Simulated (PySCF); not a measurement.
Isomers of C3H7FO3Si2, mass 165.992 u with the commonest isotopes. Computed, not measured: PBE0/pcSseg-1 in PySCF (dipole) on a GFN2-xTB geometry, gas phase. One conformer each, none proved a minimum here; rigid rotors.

Task: Order these by out-of-plane moment Σ m c² = (Ia + Ib − Ic)/2, smallest first.
A. `[O:1]=[C:2]([OH:3])[C@@H:4]1[SiH2:5][O:6][SiH2:7][C@@H:8]1[F:9]` with O1–C2–O3–H 2°, O1–C2–C4–Si5 75°, C2–C4–Si5–O6 -82°, C4–Si5–O6–Si7 -9°, Si5–O6–Si7–C8 -11°, O6–Si7–C8–F9 157°
B. `[O:1]=[C:2]([OH:3])[C@@H:4]1[Si@H:5]([OH:6])[CH2:7][Si@H:8]1[F:9]` with O1–C2–O3–H 0°, O1–C2–C4–Si5 43°, C4–Si5–O6–H -12°, C2–C4–Si5–O6 -11°, C4–Si5–C7–Si8 9°, Si5–C7–Si8–F9 -120°, C2–C4–Si8–C7 123°
C. `[O:1]=[C:2]([OH:3])[C@@H:4]1[Si@H:5]([F:6])[CH2:7][Si@@H:8]1[OH:9]` with O1–C2–O3–H -1°, O1–C2–C4–Si5 73°, C7–Si8–O9–H -88°, C2–C4–Si5–F6 -12°, C4–Si5–C7–Si8 9°, Si5–C7–Si8–O9 103°, C2–C4–Si8–C7 124°
D. `[O:1]=[C:2]([OH:3])[C@:4]1([F:5])[CH2:6][SiH2:7][O:8][SiH2:9]1` with O1–C2–O3–H -2°, O1–C2–C4–F5 159°, C2–C4–C6–Si7 -78°, C4–C6–Si7–O8 -29°, C6–Si7–O8–Si9 10°, Si7–O8–Si9–C4 8°
E. `[CH3:1][O:2][C@:3]1([F:4])[SiH2:5][O:6][C:7](=[O:8])[SiH2:9]1` with C1–O2–C3–F4 63°, O2–C3–Si5–O6 -131°, C3–Si5–O6–C7 5°, Si5–O6–C7–O8 -179°, O6–C7–Si9–C3 -6°

Result: B (61.87 u·Å²), E (64.26 u·Å²), C (90.88 u·Å²), A (97.67 u·Å²), D (118.15 u·Å²).

Task: Order these by rotational constant C, smallest first.
A. `[O:1]=[C:2]([OH:3])[C@@H:4]1[SiH2:5][O:6][SiH2:7][C@@H:8]1[F:9]` with O1–C2–O3–H 2°, O1–C2–C4–Si5 75°, C2–C4–Si5–O6 -82°, C4–Si5–O6–Si7 -9°, Si5–O6–Si7–C8 -11°, O6–Si7–C8–F9 157°
B. `[O:1]=[C:2]([OH:3])[C@:4]1([F:5])[CH2:6][SiH2:7][O:8][SiH2:9]1` with O1–C2–O3–H -2°, O1–C2–C4–F5 159°, C2–C4–C6–Si7 -78°, C4–C6–Si7–O8 -29°, C6–Si7–O8–Si9 10°, Si7–O8–Si9–C4 8°
C. `[O:1]=[C:2]([OH:3])[C@@H:4]1[Si@H:5]([F:6])[CH2:7][Si@@H:8]1[OH:9]` with O1–C2–O3–H -1°, O1–C2–C4–Si5 73°, C7–Si8–O9–H -88°, C2–C4–Si5–F6 -12°, C4–Si5–C7–Si8 9°, Si5–C7–Si8–O9 103°, C2–C4–Si8–C7 124°
D. `[O:1]=[C:2]([OH:3])[C@@H:4]1[Si@H:5]([OH:6])[CH2:7][Si@H:8]1[F:9]` with O1–C2–O3–H 0°, O1–C2–C4–Si5 43°, C4–Si5–O6–H -12°, C2–C4–Si5–O6 -11°, C4–Si5–C7–Si8 9°, Si5–C7–Si8–F9 -120°, C2–C4–Si8–C7 123°

Result: D (730.8 MHz), C (831.2 MHz), A (917.6 MHz), B (952.1 MHz).

Task: Order these by rotational constant A, largest first.
A. `[O:1]=[C:2]([OH:3])[C@@H:4]1[Si@H:5]([F:6])[CH2:7][Si@@H:8]1[OH:9]` with O1–C2–O3–H -1°, O1–C2–C4–Si5 73°, C7–Si8–O9–H -88°, C2–C4–Si5–F6 -12°, C4–Si5–C7–Si8 9°, Si5–C7–Si8–O9 103°, C2–C4–Si8–C7 124°
B. `[O:1]=[C:2]([OH:3])[C@:4]1([F:5])[CH2:6][SiH2:7][O:8][SiH2:9]1` with O1–C2–O3–H -2°, O1–C2–C4–F5 159°, C2–C4–C6–Si7 -78°, C4–C6–Si7–O8 -29°, C6–Si7–O8–Si9 10°, Si7–O8–Si9–C4 8°
C. `[O:1]=[C:2]([OH:3])[C@@H:4]1[SiH2:5][O:6][SiH2:7][C@@H:8]1[F:9]` with O1–C2–O3–H 2°, O1–C2–C4–Si5 75°, C2–C4–Si5–O6 -82°, C4–Si5–O6–Si7 -9°, Si5–O6–Si7–C8 -11°, O6–Si7–C8–F9 157°
D. `[CH3:1][O:2][C@:3]1([F:4])[SiH2:5][O:6][C:7](=[O:8])[SiH2:9]1` with C1–O2–C3–F4 63°, O2–C3–Si5–O6 -131°, C3–Si5–O6–C7 5°, Si5–O6–C7–O8 -179°, O6–C7–Si9–C3 -6°
E. `[O:1]=[C:2]([OH:3])[C@@H:4]1[Si@H:5]([OH:6])[CH2:7][Si@H:8]1[F:9]` with O1–C2–O3–H 0°, O1–C2–C4–Si5 43°, C4–Si5–O6–H -12°, C2–C4–Si5–O6 -11°, C4–Si5–C7–Si8 9°, Si5–C7–Si8–F9 -120°, C2–C4–Si8–C7 123°

Result: D (2066 MHz), B (1760 MHz), C (1507 MHz), E (1417 MHz), A (1382 MHz).

| SMILES | point group | Ia (u·Å²) | Ib (u·Å²) | Ic (u·Å²) | κ | μa (D) | μb (D) | μc (D) |
| --- | --- | --- | --- | --- | --- | --- | --- | --- |
| O=C(O)[C@@H]1[Si@H](O)C[Si@H]1F | C1 | 356.57 | 458.73 | 691.57 | 0.08 | 0.04 | 0.47 | 0.40 |
| O=C(O)[C@]1(F)C[SiH2]O[SiH2]1 | C1 | 287.12 | 480.00 | 530.81 | -0.75 | 0.44 | 0.16 | 0.08 |
| CO[C@]1(F)[SiH2]OC(=O)[SiH2]1 | C1 | 244.62 | 567.51 | 683.61 | -0.77 | 4.04 | 0.49 | 0.88 |
| O=C(O)[C@@H]1[SiH2]O[SiH2][C@@H]1F | C1 | 335.41 | 410.69 | 550.75 | 0.06 | 0.89 | 1.61 | 1.35 |
| O=C(O)[C@@H]1[Si@H](F)C[Si@@H]1O | C1 | 365.75 | 424.02 | 608.01 | 0.31 | 0.10 | 1.00 | 2.77 |

Time and hardware: 5 timed runs behind this (PBE0/pcSseg-1 NMR shielding; inputs of 16 atoms) needed 39 to 52 s of wall time each (median 51 s), on one thread of Arm Neoverse V1. The hosts were shared with other jobs.
